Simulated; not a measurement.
All-electron atom: the protactinium ion Pa4+ in [Rn] 5f1. Calculated with a radial shooting solver on a logarithmic mesh with Libxc functionals: scalar-relativistic Kohn-Sham, PBE, spin-polarised, spherical densities, finite nucleus; open shells are filled with parallel spins first (spin-orbit coupling, left out, can overturn this in heavy ions); Fermi nuclear charge, rms radius 5.6995 fm.

Local quantities along the radius. ELF = 1/(1 + alpha^2) is the electron localisation function; alpha = (tau - tau_W)/tau_unif compares the Pauli kinetic energy density with that of the uniform gas (summed over spins); -r V(r) is the screened charge that the Kohn-Sham potential of spin up presents (atomic units); r v_xc is r times the local exchange-correlation potential of spin up (hartree bohr). tau is taken from the large components.

r (bohr),ELF,alpha,-r V(r),r v_xc
0.0008689,1.000,0.02006,90.51,-0.1564
0.001178,0.999,0.02282,90.30,-0.1781
0.001583,0.999,0.02686,90.03,-0.2064
0.002146,0.999,0.03336,89.66,-0.2434
0.002908,0.998,0.04418,89.17,-0.2880
0.003941,0.996,0.06351,88.52,-0.3389
0.005341,0.990,0.1013,87.66,-0.3927
0.007181,0.969,0.1799,86.58,-0.4427
0.009732,0.880,0.3685,85.14,-0.4847
0.01319,0.613,0.7941,83.30,-0.5132
0.01788,0.355,1.348,80.97,-0.5359
0.02423,0.406,1.210,78.08,-0.6136
0.03257,0.654,0.7266,74.66,-0.7626
0.04414,0.738,0.5955,70.38,-0.8769
0.05983,0.515,0.9712,65.28,-0.8992
0.08108,0.362,1.328,59.38,-0.9340
0.1099,0.639,0.7512,52.84,-1.163
0.1477,0.649,0.7350,45.89,-1.236
0.2002,0.304,1.511,38.36,-1.129
0.2714,0.604,0.8102,30.98,-1.406
0.3678,0.681,0.6851,24.09,-1.488
0.4984,0.332,1.419,18.26,-1.238
0.6755,0.563,0.8809,13.70,-1.322
0.9082,0.576,0.8582,10.15,-1.298
1.231,0.365,1.319,7.535,-1.143
1.668,0.653,0.7285,5.999,-1.145
2.261,0.653,0.7292,5.067,-0.8955
3.064,0.181,2.130,4.602,-0.5863
4.119,0.004,15.62,4.339,-0.3389
5.583,0.000,405.9,4.090,-0.08958

On this mesh the ELF has minima near r = 0.021, 0.081, 0.20, 0.50, 1.2 bohr, which separate the shells, and maxima near 0.044 (0.74), 0.13 (0.71), 0.32 (0.71), 0.78 (0.65), 1.9 (0.72).

Self-consistent cycle (total energy in hartree, residual of the potential): 1: -27156.52760, 3e+01; 2: -27182.06283, 1e+01; 3: -27188.41297, 1e+00; 4: -27188.06904, 7e-01; 5: -27188.10956, 1e-01; 6: -27188.11886, 2e-02; 7: -27188.11913, 6e-03; 8: -27188.11910, 3e-04; 9: -27188.11910, 8e-06; 10: -27188.11910, 4e-06; 11: -27188.11910, 4e-06; 12: -27188.11910, 2e-07; 13: -27188.11910, 2e-08; 14: -27188.11910, 6e-09.

Cost: the calculation behind this took 0.35 s of wall time on one thread of Intel Xeon Platinum 8375C. The host was shared with other jobs, which can slow a run.
